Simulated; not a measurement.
Input:

Input:
```yaml
crystal:
  periodic: [false, false, false]
  atoms:
    - {symbol: W, position_ang: [0.02181433, 0.00429698, 0.00691849]}
    - {symbol: H, position_ang: [-0.55713025, -1.59540083, -0.15211076]}
    - {symbol: H, position_ang: [-1.05713034, 1.27742461, -0.35985745]}
basis:
  gaussian:
    orbitals: def2-TZVPD
hamiltonian:
  xc: {name: LC-wPBE}
magnetization: {spin_polarized: true, initial_magnetization: 2}
output: {forces: true}
```

Q: Which total energy does the run end on?

A: -68.13543 Eh (LC-wPBE/def2-TZVPD). The basis has 61 functions.

The spin state was set by rule; other spins were not relaxed.

The determinant is spin-contaminated: <S^2> is 2.93 against 2.00 for a pure state.
